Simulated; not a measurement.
Ac28+, 61 electrons, occupied as [Kr] 4d10 4f14 5s1.

Method: scalar-relativistic Kohn-Sham, PBE, spin-unpolarised, spherical densities, point nucleus; computed with a radial shooting solver on a logarithmic mesh with Libxc functionals.

Energy parts (hartree):
total: -25362.0303
kinetic: 29515.8494
electron-nucleus: -62176.6380
Hartree: 7714.7718
exchange-correlation: -416.0135

Orbitals (lengths in bohr, moments of r in powers of bohr; r(max) is where P^2 peaks):
\begin{tabular}{lrrrrr}
orbital & occ. & eigenvalue (hartree) & <r^4> & r(max) & <1/r> \\ \hline
1s & 2 & -3965.673 & 2.324e-07 & 0.008602 & 116.0 \\
2s & 2 & -755.1347 & 0.00003232 & 0.05074 & 27.32 \\
2p & 6 & -638.3967 & 0.00002858 & 0.04301 & 23.16 \\
3s & 2 & -208.8062 & 0.001140 & 0.1433 & 10.10 \\
3p & 6 & -176.1014 & 0.001329 & 0.1453 & 8.925 \\
3d & 10 & -146.4585 & 0.001019 & 0.1185 & 8.315 \\
4s & 2 & -71.74958 & 0.02276 & 0.3189 & 4.424 \\
4p & 6 & -60.94560 & 0.03058 & 0.3389 & 3.933 \\
4d & 10 & -49.64213 & 0.03722 & 0.3413 & 3.575 \\
4f & 14 & -37.52623 & 0.03956 & 0.2964 & 3.259 \\
5s & 1 & -33.75650 & 0.2993 & 0.6395 & 2.179 \\
\end{tabular}

The highest occupied level is 5s at -918.56 eV. For comparison, the ionisation energy in NIST's Atomic Spectra Database is 950 eV (theoretical). In exact Kohn-Sham theory the highest level is minus the ionisation energy, but local and semilocal functionals leave it too shallow, through self-interaction and a potential that decays too fast; potentials with the right tail come closer.

Beside tabulated values, note that spin-unpolarised runs miss the spin-polarisation part of the exchange energy of open shells, and scalar-relativistic runs lack spin-orbit coupling.

The run behind this took 0.14 s on one thread (processor not recorded).
